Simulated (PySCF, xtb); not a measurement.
One start, two levels: [AlH2]+, start shape: linear.

```xyz
3

Al     0.0000     0.0000     0.0000
H      0.4839     1.0258     1.0798
H     -0.4839    -1.0258    -1.0798
```
Charge +1, spin multiplicity 1.

With GFN2-xTB as run in xtb the first stationary point (minimum) lies 0.44 kcal/mol below the start; the intended bonds are there, in a shape that is linear; point group D∞h.

**Question.** What does B3LYP-D3(BJ)/def2-SVP, restricted, density fitting (PySCF 2.14.0) give from the same start?

**Answer.** The same connectivity: the first stationary point (minimum) lies 0.04 kcal/mol below the start; the intended bonds are there, in a shape that is linear; point group D∞h.
Distances (Å): Al1–H2 1.555, Al1–H3 1.555; angles (°): H2–Al1–H3 180.0.  Bonds are judged by distance (1.2 times the sum of covalent radii, 1.32 for bridging hydrogen, 1.5 where pieces are held stiffly; atoms across a flat four-ring of two O, N, S or halogen bridges, and doubly bridged s-block atoms, are not joined).
